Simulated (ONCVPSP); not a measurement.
## Building the ONCV potential for uranium (PBE, scalar-relativistic).

Input for ONCVPSP 4.0.1:

```
# ATOM AND REFERENCE CONFIGURATION
# atsym  z   nc   nv     iexc    psfile
  U 92.00   13    5        4      upf
#
#   n    l    f
    1    0    2.00
    2    0    2.00
    2    1    6.00
    3    0    2.00
    3    1    6.00
    3    2   10.00
    4    0    2.00
    4    1    6.00
    4    2   10.00
    4    3   14.00
    5    0    2.00
    5    1    6.00
    5    2   10.00
    5    3    3.00
    6    0    2.00
    6    1    6.00
    6    2    1.00
    7    0    2.00
#
# PSEUDOPOTENTIAL AND OPTIMIZATION
# lmax
    3
#
#   l,   rc,      ep,       ncon, nbas, qcut
    0    2.75    0.00    4    7    3.50
    1    2.95    0.00    4    8    5.60
    2    4.00    0.00    4    7    4.00
    3    2.05    0.00    5   10   10.10
#
# LOCAL POTENTIAL
# lloc, lpopt,  rc(5),   dvloc0
    3    5    2.05    0.00
#
# VANDERBILT-KLEINMAN-BYLANDER PROJECTORs
# l, nproj, debl
    0    2    3.60
    1    2    2.50
    2    3    1.70
    3    0    2.70
#
# MODEL CORE CHARGE
# icmod, fcfact, rcfact
    0    0.00    0.00
#
# LOG DERIVATIVE ANALYSIS
# epsh1, epsh2, depsh
   -3.00    5.00    0.02
#
# OUTPUT GRID
# rlmax, drl
    6.00    0.01
#
# TEST CONFIGURATIONS
# ncnf
    4
# nvcnf
#   n    l    f
    5
    5    3    3.00
    6    0    2.00
    6    1    6.00
    6    2    1.00
    7    0    1.00
#
    5
    5    3    3.00
    6    0    2.00
    6    1    6.00
    6    2    1.00
    7    0    0.00
#
    5
    5    3    3.00
    6    0    2.00
    6    1    6.00
    6    2    0.00
    7    0    0.00
#
    5
    5    3    2.00
    6    0    2.00
    6    1    6.00
    6    2    2.00
    7    0    1.00
#
```

Command:

```bash
oncvpsp.x < U.dat > U.out
```

Output (shortened: citation, most of the input echo, consistency checks and plot data are left out):

```
ONCVPSP  (Optimized Norm-Conservinng Vanderbilt PSeudopotential)
scalar-relativistic version 4.0.1

#   n    l    f        energy (Ha)
    1    0    2.00    -4.2669974E+03
    2    0    2.00    -7.9781210E+02
    2    1    6.00    -6.6231738E+02
    3    0    2.00    -2.0143285E+02
    3    1    6.00    -1.6384138E+02
    3    2   10.00    -1.3135414E+02
    4    0    2.00    -5.1334068E+01
    4    1    6.00    -3.9061909E+01
    4    2   10.00    -2.6749632E+01
    4    3   14.00    -1.3699386E+01
    5    0    2.00    -1.1402963E+01
    5    1    6.00    -7.6150911E+00
    5    2   10.00    -3.6373964E+00
    5    3    3.00    -1.2281280E-01
    6    0    2.00    -1.7587775E+00
    6    1    6.00    -8.5401921E-01
    6    2    1.00    -8.5465327E-02
    7    0    2.00    -1.5559177E-01

Reference configufation results
  iterations    27
  all-electron total energy (Ha)   -2.79790613D+04

Begin loop to  construct optimized pseudo wave functions
and semi-local pseudopoentials for all angular momenta

Calculating optimized projector #   1

 for l=   0

    Fraction of norm inside rc  0.987647
    Optimizing pswf for qcut=   3.50 a_B^-1,  ecut=   6.11 Ha
    Residual kinetic energy error=  6.30D-05 Ha

    Energy error per electron        Cutoff
         Ha          eV             Ha
         0.01000     0.27211        2.29
         0.00100     0.02721        3.12
         0.00010     0.00272        5.36
         0.00001     0.00027       15.64

Calculating optimized projector #   2

 for l=   0

    Fraction of norm inside rc  0.150556
    Optimizing pswf for qcut=   3.50 a_B^-1,  ecut=   6.11 Ha
    Residual kinetic energy error=  3.44D-04 Ha

    Energy error per electron        Cutoff
         Ha          eV             Ha
         0.01000     0.27211        2.04
         0.00100     0.02721        4.54
         0.00010     0.00272       11.61
         0.00001     0.00027       21.85

   Wellstate for l =  1  n =  9
     eigenvalue =   1.6460
     asymptotic potential =   2.1460
     half-point radius =  5.7853

Calculating optimized projector #   1

 for l=   1

    Fraction of norm inside rc  0.951494
    Optimizing pswf for qcut=   5.60 a_B^-1,  ecut=  15.69 Ha
    Residual kinetic energy error=  7.62D-09 Ha

    Energy error per electron        Cutoff
         Ha          eV             Ha
         0.01000     0.27211        3.52
         0.00100     0.02721        4.92
         0.00010     0.00272        8.75
         0.00001     0.00027       10.97

Calculating optimized projector #   2

 for l=   1

    Fraction of norm inside rc  0.178058
    Optimizing pswf for qcut=   5.60 a_B^-1,  ecut=  15.69 Ha
    Residual kinetic energy error=  2.25D-07 Ha

    Energy error per electron        Cutoff
         Ha          eV             Ha
         0.01000     0.27211        4.09
         0.00100     0.02721        9.09
         0.00010     0.00272       11.65
         0.00001     0.00027       13.30

   Wellstate for l =  2  n =  9
     eigenvalue =   1.6145
     asymptotic potential =   2.1145
     half-point radius =  6.6783

   Wellstate for l =  2  n = 11
     eigenvalue =   3.3145
     asymptotic potential =   3.8145
     half-point radius =  6.8582

Calculating optimized projector #   1

 for l=   2

    Fraction of norm inside rc  0.748675
    Optimizing pswf for qcut=   4.00 a_B^-1,  ecut=   8.01 Ha
    Residual kinetic energy error=  3.49D-08 Ha

    Energy error per electron        Cutoff
         Ha          eV             Ha
         0.01000     0.27211        3.26
         0.00100     0.02721        4.56
         0.00010     0.00272        5.54
         0.00001     0.00027        6.41

Calculating optimized projector #   2

 for l=   2

    Fraction of norm inside rc  0.254023
    Optimizing pswf for qcut=   4.00 a_B^-1,  ecut=   8.01 Ha
    Residual kinetic energy error=  1.13D-06 Ha

    Energy error per electron        Cutoff
         Ha          eV             Ha
         0.01000     0.27211        4.55
         0.00100     0.02721        6.01
         0.00010     0.00272        6.71
         0.00001     0.00027        7.36

Calculating optimized projector #   3

 for l=   2

    Fraction of norm inside rc  0.200171
    Optimizing pswf for qcut=   4.00 a_B^-1,  ecut=   8.01 Ha
    Residual kinetic energy error=  2.93D-04 Ha

    Energy error per electron        Cutoff
         Ha          eV             Ha
         0.01000     0.27211        5.43
         0.00100     0.02721        6.43
         0.00010     0.00272       10.16
         0.00001     0.00027       14.08

Calculating optimized projector #   1

 for l=   3

    Fraction of norm inside rc  0.820565
    Optimizing pswf for qcut=  10.10 a_B^-1,  ecut=  51.05 Ha
    Residual kinetic energy error=  6.89D-08 Ha

    Energy error per electron        Cutoff
         Ha          eV             Ha
         0.01000     0.27211       29.23
         0.00100     0.02721       34.97
         0.00010     0.00272       39.76
         0.00001     0.00027       43.47

Construct Vanderbilt / Kleinmman-Bylander projectors

B matrix Hermiticity error, ll=   0
   1   2    1.5390E-04

  Orthonormal projector coefficients  1.1078E+01  1.4702E+00

B matrix Hermiticity error, ll=   1
   1   2    2.1340E-04

  Orthonormal projector coefficients  9.3026E+00  9.6862E-01

B matrix Hermiticity error, ll=   2
   1   2    6.6014E-05
   1   3    1.4478E-04
   2   3   -8.4401E-05

  Orthonormal projector coefficients  9.0730E+00  1.4184E+00  1.6018E-01

Pseudoatom total energy  -51.907223

Diagnostic tests using Vanderbilt-Kleinman-Bylander pseudopotentials
  1 or more projectors used as specified by nproj input data

   l    rcore       rmatch      e in        delta e   norm test  slope test

   0   2.7564355   2.8401269  -1.7587775   0.0000011   1.0002011   1.0001882
   0   2.7564355   2.8401269  -0.1555918   0.0000004   1.0000168   1.0000126

   1   2.9615809   3.0515010  -0.8540192  -0.0000001   1.0000519   1.0000503
   1   2.9615809   3.0515010   1.6459808   0.0000059   1.0000207   1.0000207

   2   4.0180989   4.1400971  -0.0854653  -0.0000001   1.0000164   1.0000186
   2   4.0180989   4.1400971   1.6145347   0.0000009   1.0000878   1.0000878
   2   4.0180989   4.1400971   3.3145347   0.0000169   1.0001325   1.0001325

   3   2.0561121   2.1185401  -0.1228128   0.0000002   1.0000005   1.0000003

 Testing for bound ghosts
   n   l    E NL Schr. Eq   E Basis Diag.   E Cutoff

       0                       -2.966170     25.26  WARNING - GHOST(-)
   1   0       -1.758776       -1.758680     25.26
   2   0       -0.155591       -0.149902     25.26

   2   1       -0.854019       -0.853989     34.76

   3   2       -0.085465       -0.085281     21.35

 Testing for highly-localized positive-energy ghosts
       l    <radius>/rc     E Basis Diag.   E Cutoff

       1        0.210446        1.018924     34.76  WARNING - GHOST(+)

       2        0.220292        6.109368     21.35  WARNING - GHOST(+)

Test configuration 0

   n   l     f        eae           eps        diff
   1   0  2.0000-4266.99739060
   2   0  2.0000 -797.81210092
   2   1  6.0000 -662.31737987
   3   0  2.0000 -201.43285150
   3   1  6.0000 -163.84138161
   3   2 10.0000 -131.35414117
   4   0  2.0000  -51.33406810
   4   1  6.0000  -39.06190904
   4   2 10.0000  -26.74963220
   4   3 14.0000  -13.69938642
   5   0  2.0000  -11.40296255
   5   1  6.0000   -7.61509105
   5   2 10.0000   -3.63739644
   5   3  3.0000   -0.12281280   -0.12281264    1.59D-07
   6   0  2.0000   -1.75877753   -1.75877643    1.11D-06
   6   1  6.0000   -0.85401921   -0.85401929   -7.72D-08
   6   2  1.0000   -0.08546533   -0.08546540   -7.73D-08
   7   0  2.0000   -0.15559177   -0.15559137    3.99D-07

    Total energies and differences
      AE_ref= -2.79790613D+04  AE_tst= -2.79790613D+04  dif=  0.00D+00
      PS_ref= -5.19072234D+01  PS_tst= -5.19072234D+01  dif= -4.55D-13
      PSP excitation error=  4.55D-13

Test configuration 1

   n   l     f        eae           eps        diff
   1   0  2.0000-4267.22104313
   2   0  2.0000 -798.03478132
   2   1  6.0000 -662.54008018
   3   0  2.0000 -201.65515105
   3   1  6.0000 -164.06368288
   3   2 10.0000 -131.57642469
   4   0  2.0000  -51.55645930
   4   1  6.0000  -39.28430099
   4   2 10.0000  -26.97200460
   4   3 14.0000  -13.92171809
   5   0  2.0000  -11.62527633
   5   1  6.0000   -7.83744214
   5   2 10.0000   -3.85978547
   5   3  3.0000   -0.34461621   -0.34535175   -7.36D-04
   6   0  2.0000   -1.98209116   -1.98280561   -7.14D-04
   6   1  6.0000   -1.07717929   -1.07714435    3.49D-05
   6   2  1.0000   -0.28935521   -0.28915188    2.03D-04
   7   0  1.0000   -0.34140755   -0.34146281   -5.53D-05

    Total energies and differences
      AE_ref= -2.79790613D+04  AE_tst= -2.79788149D+04  dif=  2.46D-01
      PS_ref= -5.19072234D+01  PS_tst= -5.16606027D+01  dif=  2.47D-01
      PSP excitation error= -1.65D-04

Test configuration 2

   n   l     f        eae           eps        diff
   1   0  2.0000-4267.48099150
   2   0  2.0000 -798.29341720
   2   1  6.0000 -662.79873955
   3   0  2.0000 -201.91315867
   3   1  6.0000 -164.32168918
   3   2 10.0000 -131.83442462
   4   0  2.0000  -51.81452513
   4   1  6.0000  -39.54235726
   4   2 10.0000  -27.23002865
   4   3 14.0000  -14.17967858
   5   0  2.0000  -11.88304480
   5   1  6.0000   -8.09520317
   5   2 10.0000   -4.11751043
   5   3  3.0000   -0.60026365   -0.60209924   -1.84D-03
   6   0  2.0000   -2.24016461   -2.24191398   -1.75D-03
   6   1  6.0000   -1.33317638   -1.33315250    2.39D-05
   6   2  1.0000   -0.52111479   -0.52051933    5.95D-04

    Total energies and differences
      AE_ref= -2.79790613D+04  AE_tst= -2.79783721D+04  dif=  6.89D-01
      PS_ref= -5.19072234D+01  PS_tst= -5.12175259D+01  dif=  6.90D-01
      PSP excitation error= -4.87D-04

Test configuration 3

psatom: WARNING lschvkbb convergence error n,l,iter=   3   2   4
ea(ii),et,emin,emax -9.271519E-02 -1.019867E-01 -1.019867E-01 -1.019867E-01
run_config: WARNING for fully non-local PS atom, stg. 1
 WARNING no output for configuration 4

Test configuration 4

   n   l     f        eae           eps        diff
   1   0  2.0000-4267.38311578
   2   0  2.0000 -798.20554299
   2   1  6.0000 -662.71009827
   3   0  2.0000 -201.83861071
   3   1  6.0000 -164.24709743
   3   2 10.0000 -131.75911303
   4   0  2.0000  -51.73767403
   4   1  6.0000  -39.46502879
   4   2 10.0000  -27.15265876
   4   3 14.0000  -14.10372196
   5   0  2.0000  -11.80279297
   5   1  6.0000   -8.01059496
   5   2 10.0000   -4.02286060
   5   3  2.0000   -0.46099704   -0.45772010    3.28D-03
   6   0  2.0000   -2.08916595   -2.10483352   -1.57D-02
   6   1  6.0000   -1.15823877   -1.16187770   -3.64D-03
   6   2  2.0000   -0.32649405   -0.32504339    1.45D-03
   7   0  1.0000   -0.36147319   -0.36294060   -1.47D-03

    Total energies and differences
      AE_ref= -2.79790613D+04  AE_tst= -2.79787190D+04  dif=  3.42D-01
      PS_ref= -5.19072234D+01  PS_tst= -5.15668194D+01  dif=  3.40D-01
      PSP excitation error=  1.94D-03
```

Note: ghosts flagged at negative energy: s at -80.7 eV; GHOST(+) flagged for p at 27.7 eV, d at 166.2 eV. A true bound ghost makes a file unfit for plane-wave use.

The run took about 6.4 s on one core of a shared server CPU.
